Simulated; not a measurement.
`BN=CC` + NH₃ → `BN` + `CC=N`  (ligand exchange at a B–N bond)

Program: an electronic-structure code. Geometries: PBE0-D4/def2-TZVP. ΔE: electronic, gas phase. CBS: MP2 limit from def2 TZ/QZ plus the TZ coupled-cluster correction, frozen cores. This one scheme is used for every species. DFT in def2-TZVPP. B3LYP here is the variant with VWN-RPA as its local correlation; programs differ in this. HSE06 is defined as in plane-wave codes. One conformer a species, not always the lowest.

```tsv
level	ΔE (kcal/mol)	difference from CCSD(T)/CBS
LDA (SPW92)	-1.2	4.7
PBE-D4	-2.4	3.5
revPBE-D4	-2.8	3.1
BLYP-D4	-2.6	3.3
r2SCAN-D4	-3.4	2.5
B97M-V	-3.8	2.1
PBE0-D4	-4.1	1.8
r2SCANh-D4	-3.9	2.0
r2SCAN0-D4	-4.6	1.3
BHLYP-D4	-5.8	0.1
CAM-B3LYP-D4	-5.1	0.8
ωB97X-V	-6.4	-0.5
ωB97M-V	-6.0	-0.1
B2PLYP	-5.3	0.6
PBE-QIDH	-5.9	0.0
PBE	-2.7	3.2
revPBE	-3.1	2.8
BLYP	-3.2	2.7
r2SCAN	-3.5	2.4
PBE0	-4.4	1.5
B3LYP	-4.4	1.5
r2SCANh	-4.0	1.9
r2SCAN0	-4.8	1.1
HSE06	-4.3	1.6
BHLYP	-6.2	-0.3
CAM-B3LYP	-5.4	0.5
LC-ωPBE	-6.0	-0.1
RPA@PBE/def2-TZVPP	-8.0	-2.1
MP2/def2-SVP	-6.8	-0.9
CCSD/def2-SVP	-7.6	-1.7
HF/def2-TZVPP	-9.1	-3.2
MP2/def2-TZVPP	-6.1	-0.2
SCS-MP2/def2-TZVPP	-6.9	-1.0
CCSD(T)/def2-TZVPP	-6.6	-0.7
HF/def2-QZVPP	-9.0	-3.1
MP2/def2-QZVPP	-5.7	0.2
SCS-MP2/def2-QZVPP	-6.5	-0.6
HF/CBS(def2)	-9.0	-3.1
MP2/CBS(def2)	-5.5	0.4
CCSD/CBS(def2)	-6.4	-0.5
CCSD(T)/CBS	-5.9	0
```

What do rigid-rotor, harmonic-oscillator terms from PBE0-D4/def2-TZVP frequencies (298.15 K, 1 bar) make of the CCSD(T)/CBS value? (Best estimate.)

The calculation gave: ΔZPE = +1.5 kcal/mol, ΔH = -5.0 kcal/mol, ΔS = 2 J/(mol·K), ΔG = -5.2 kcal/mol.

Largest T1 diagnostic among the species: 0.015.

In def2-TZVPP, CCSD(T) changes the Hartree–Fock value by +2.6 kcal/mol (the triples alone add +0.5 kcal/mol) and MP2 changes it by +3.0 kcal/mol. From PBE to PBE0 (25 % exact exchange), in def2-TZVPP and without D4, ΔE moves by −1.7 kcal/mol.

CCSD(T)/CBS has its own doubt, a few kJ/mol and more with outer-core shells, so smaller differences from it don't rank the levels.

Wall-clock times of runs on species here (4 to 10 atoms): CCSD(T)/def2-SVP single point (4 runs), 0.35 to 2.5 s each; CAM-B3LYP-D4/def2-TZVPP single point (4 runs), 0.56 to 2.4 s each; LC-wPBE/def2-TZVPP single point (2 runs), 0.75 to 2.1 s each; r2SCAN-D4/def2-TZVPP single point (4 runs), 1.1 to 4 s each; CCSD(T)/def2-TZVPP single point (4 runs), 1.6 to 57 s each; PBE0-D4/def2-TZVP vibrational analysis (4 runs), 7.5 s to 1.7 min each. They ran on 2 threads of AMD EPYC 7R13 or Arm Neoverse V2 (where recorded). Some hosts were shared, so the times are rough. The program was a development build.
